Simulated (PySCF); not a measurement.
B(H)2(Me)(PH3) (CH₈BP), SMILES BC.P (of its parts, which are bonded in the computed structure), neutral, multiplicity 1. Atoms are numbered in the order given.

```xyz
11

B      0.7691     0.6610     0.0000
H      1.4495     0.5640    -1.0147
H      1.4495     0.5640     1.0147
C     -0.3534     1.8237     0.0000
H      0.1598     2.8010     0.0000
H     -1.0060     1.8151    -0.8909
H     -1.0060     1.8151     0.8909
P     -0.1066    -1.1105     0.0000
H     -0.9605    -1.4546     1.0800
H     -0.9605    -1.4546    -1.0800
H      0.7482    -2.2394     0.0000
```

Geometry: B3LYP-D3(BJ)/def2-SVP.

All values below come from PBE/def2-TZVPD (PySCF).

Mulliken values depend strongly on the basis, most of all with diffuse functions as here. ESP charges are fitted to the potential on shells at 1.4 to 2.0 van der Waals radii. Atomic charges (e):

```
atom  Mulliken  ESP fit    IAO  meta-Löwdin
----  --------  -------  -----  -----------
B1       -0.23     0.43  -0.43          [?]
H2       -0.03    -0.21   0.01         0.01
H3       -0.03    -0.21   0.01         0.01
C4       -0.61    -0.61  -0.55        -0.43
H5        0.17     0.13   0.15         0.13
H6        0.22     0.11   0.13         0.10
H7        0.22     0.11   0.13         0.10
P8       -0.11     0.09   0.54          [?]
H9        0.13     0.05   0.00          [?]
H10       0.13     0.05   0.00          [?]
H11       0.13     0.05   0.01          [?]
```

Task: Some entries are withheld; supply them. (An estimate is asked for; the answer gives what the named calculation found.)

Result: 
- B1, meta-Löwdin: -0.43
- P8, meta-Löwdin: 0.44
- H9, meta-Löwdin: 0.02
- H10, meta-Löwdin: 0.02
- H11, meta-Löwdin: 0.03
